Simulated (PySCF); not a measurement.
Isomers of C4H5ClOSi.

All values: PBE0/pcSseg-1 (PySCF) at GFN2-xTB geometries, gas phase, one conformer each.

Question: Rank by the lowest IAO charge on any atom, lowest value first.
A. `Cl/C=C1\C=CO[SiH2]1`
B. `[O:1]=[C:2]=[C:3]([Cl:4])/[CH:5]=[CH:6]/[SiH3:7]` with C2–C3–C5–C6 180°
C. `[O:1]=[CH:2][C:3]1=[CH:4][SiH2:5][C@H:6]1[Cl:7]` with O1–C2–C3–C4 170°
D. `[Cl:1][SiH2:2][c:3]1[cH:4][cH:5][cH:6][o:7]1` with Cl1–Si2–C3–C4 -1°

Answer: A (-0.594 e), B (-0.454 e), C (-0.376 e), D (-0.310 e).

Question: Rank by dipole moment, lowest first.
A. `[O:1]=[C:2]=[C:3]([Cl:4])/[CH:5]=[CH:6]/[SiH3:7]` with C2–C3–C5–C6 180°
B. `Cl/C=C1\C=CO[SiH2]1`
C. `[O:1]=[CH:2][C:3]1=[CH:4][SiH2:5][C@H:6]1[Cl:7]` with O1–C2–C3–C4 170°
D. `[Cl:1][SiH2:2][c:3]1[cH:4][cH:5][cH:6][o:7]1` with Cl1–Si2–C3–C4 -1°

Answer: A (0.62 D), B (1.25 D), D (1.60 D), C (4.42 D).

Question: Rank by the highest IAO charge on any atom, lowest value first.
A. `Cl/C=C1\C=CO[SiH2]1`
B. `[O:1]=[CH:2][C:3]1=[CH:4][SiH2:5][C@H:6]1[Cl:7]` with O1–C2–C3–C4 170°
C. `[Cl:1][SiH2:2][c:3]1[cH:4][cH:5][cH:6][o:7]1` with Cl1–Si2–C3–C4 -1°
D. `[O:1]=[C:2]=[C:3]([Cl:4])/[CH:5]=[CH:6]/[SiH3:7]` with C2–C3–C5–C6 180°

Answer: D (+0.620 e), B (+0.767 e), C (+0.826 e), A (+1.009 e).

All values together:

| SMILES | μ (D) | HOMO (eV) | LUMO (eV) | lowest IAO charge (e) | highest IAO charge (e) | lowest Hirshfeld charge (e) | highest Hirshfeld charge (e) |
| --- | --- | --- | --- | --- | --- | --- | --- |
| Cl[SiH2]c1ccco1 | 1.60 | -6.93 | -0.39 | -0.310 (Cl) | +0.826 (Si) | -0.110 (Cl) | +0.344 (Si) |
| Cl/C=C1\C=CO[SiH2]1 | 1.25 | -6.33 | -1.16 | -0.594 (O) | +1.009 (Si) | -0.211 (O) | +0.428 (Si) |
| O=C=C(Cl)/C=C/[SiH3] | 0.62 | -6.70 | -2.37 | -0.454 (C) | +0.620 (Si) | -0.157 (C) | +0.314 (Si) |
| O=CC1=C[SiH2][C@H]1Cl | 4.42 | -7.55 | -2.37 | -0.376 (C) | +0.767 (Si) | -0.211 (O) | +0.360 (Si) |

Conformers: `[Cl:1][SiH2:2][c:3]1[cH:4][cH:5][cH:6][o:7]1` with Cl1–Si2–C3–C4 -1°; `[O:1]=[C:2]=[C:3]([Cl:4])/[CH:5]=[CH:6]/[SiH3:7]` with C2–C3–C5–C6 180°; `[O:1]=[CH:2][C:3]1=[CH:4][SiH2:5][C@H:6]1[Cl:7]` with O1–C2–C3–C4 170°.

Cost: 4 timed runs behind this (PBE0/pcSseg-1 NMR shielding; inputs of 12 atoms) needed 17 to 35 s of wall time each, on one thread of various AMD EPYC and Arm Neoverse processors (where recorded). Some hosts were shared with other jobs, which can slow a run.
